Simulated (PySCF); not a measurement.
## Computed structure and properties of Sm(NC)3

System: Sm(NC)3 (singlet in the valence; each metal's 4f electrons, 5 of them, lie in its core potential, out of spins and levels); start: template (D3h). Method: PySCF 2.14.0, RKS PBE0, Sm lcecp-1-SVP with ECP51, N def2-SVP, C def2-SVP; non-relativistic Hamiltonian with scalar-relativistic core potentials where named; density fitting; no spin-orbit coupling.

Input of the relaxation:

```python
mol = gto.M(atom='''
Sm    -0.00000     0.00000     0.00000
N      2.37846     0.00001    -0.00000
C      3.55845     0.00001    -0.00000
N     -1.18924     2.05980    -0.00000
C     -1.77923     3.08171    -0.00000
N     -1.18922    -2.05981     0.00000
C     -1.77922    -3.08172     0.00000''',
    basis={'Sm': 'lcecp-1-SVP', 'N': 'def2-SVP', 'C': 'def2-SVP'},
    ecp={'Sm': 'lcecp-1-SVP'},
    charge=0, spin=0)
mf = dft.RKS(mol, xc='PBE0')
mf.grids.atom_grid = (50, 194)  # f atoms: unpruned, at least (60, 302)
mf = mf.density_fit()  # fitting sets: Sm AutoAux, N def2-universal-JKFIT, C def2-universal-JKFIT
mf.conv_tol = 1e-08; mf.max_cycle = 55
mf.kernel(dm0)  # dm0: converged density of the start geometry
# quasi-Newton relaxation in Cartesian coordinates to a largest gradient under 0.00045 Eh/bohr, steps kept in the point group
```

Run from Python with OMP_NUM_THREADS=2; the lines above give its settings. Where DIIS fails, smearing, a level shift and second-order steps follow.
It took 37 s on 2 threads of Arm Neoverse N1, with other jobs on the host, from the converged density of the start.

Course of the relaxation:

```
step  energy above end (eV)  largest force component within the symmetry (eV/Å)
   0                 0.3310                                               2.248
   1                 0.1119                                               1.169
   2                 0.0035                                               0.172
   3                 0.0000                                               0.018
   4                 0.0000                                               0.001
```

Relaxed geometry (D3h):

```xyz
7

Sm    0.0000    0.0000    0.0000
N     2.2506    0.0000    0.0000
C     3.4376    0.0000    0.0000
N    -1.1253    1.9490    0.0000
C    -1.7188    2.9771    0.0000
N    -1.1253   -1.9490    0.0000
C    -1.7188   -2.9771    0.0000
```

```json
{"contact": "Sm1–N2 (NC)", "Å": "2.251"}
{"contact": "Sm1–N4 (NC)", "Å": "2.251"}
{"contact": "Sm1–N6 (NC)", "Å": "2.251"}
```

On the finer grid (75, 302):

```
HOMO                                                          : -8.69 eV
LUMO                                                          : -3.48 eV
Dipole about the centre of mass                               : 0.00 D
Set of Mulliken populations of Sm1 outside the core potential : s 2.19, p 6.24, d 1.08, f 0.07
D3(BJ) dispersion energy (not in the energies)                : -0.172 eV
```

```
atom  Mulliken (e)  Löwdin (e)  spin (e)
 Sm1          1.42        0.93      0.00
  N2         -0.37       -0.26      0.00
  C3         -0.10       -0.05      0.00
  N4         -0.37       -0.26      0.00
  C5         -0.10       -0.05      0.00
  N6         -0.37       -0.26      0.00
  C7         -0.10       -0.05      0.00
```

The 4f levels lie in the core potential and are missing. Their spin isn't counted.

On the grid (50, 194), as all that follows. Harmonic modes: a minimum within the noise of the softest modes; lowest -20 cm⁻¹ (negative: unstable), highest 2151 cm⁻¹, zero-point energy 0.529 eV.

Taking off one NC (charge -1, singlet; the rest: singlet) in vacuum, both parts rigid, costs 8.80 eV; the small basis without counterpoise inflates it. Most of it is the attraction of opposite charges; other ways to part are cheaper, and one spin state was tried for the rest.

Rigid scan of NC along the line from its metal:

distance to N2 (Å), energy (eV) and a bar:
```
     1.95      0.914 ########
     2.05      0.353 ###
     2.15      0.077 #
     2.25      0.000 
     2.35      0.060 #
     2.45      0.211 ##
     2.65      0.667 ######
     2.95      1.479 #############
     3.35      2.490 ######################
     3.85      3.470 ##############################
```

One start shape was tried, so this needn't be the lowest isomer.

An lcecp potential fixes the number of 4f electrons, so in runs with it no electron can move into or out of that shell.
